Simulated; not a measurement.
Results of a calculation; reference values are marked as such.
Kinetic energies: the exact non-interacting value of the Kohn-Sham orbitals and orbital-free approximations, as 100 (|E| - |E exact|)/|E exact|, negative where the magnitude is too small. Species: Ca+ [Ar] 4s1; Sr2+ [Kr]; Lr2+ [Rn] 5f14 7s1. Code: a radial shooting solver on a logarithmic mesh with Libxc functionals. Model: non-relativistic Kohn-Sham, exchange-only B88, spin-polarised, spherical densities, point nucleus. Every spin shell is full or empty, so the densities are truly spherical. Functionals are evaluated on that one density, not self-consistently.

functional           Ca+     Sr2+     Lr2+
exact (hartree)  676.558  3131.01  33557.7
Thomas-Fermi       -6.95    -5.76    -4.24
LC94               +0.08    +0.06    +0.04
APBEK              +0.20    +0.13    +0.06
revAPBEK           +0.51    +0.34    +0.18
Perdew 92          -0.64    -0.69    -0.62
Pearson            -1.41    -1.02    -0.76
LKT               +27.94   +21.34   +14.48
DePristo-Kress     +0.02    -0.06    -0.19
Ernzerhof          -0.12    -0.37    -0.45

Run times: 3 timed runs behind this needed 0.21 to 0.51 s of wall time each, on one thread (processor not recorded).
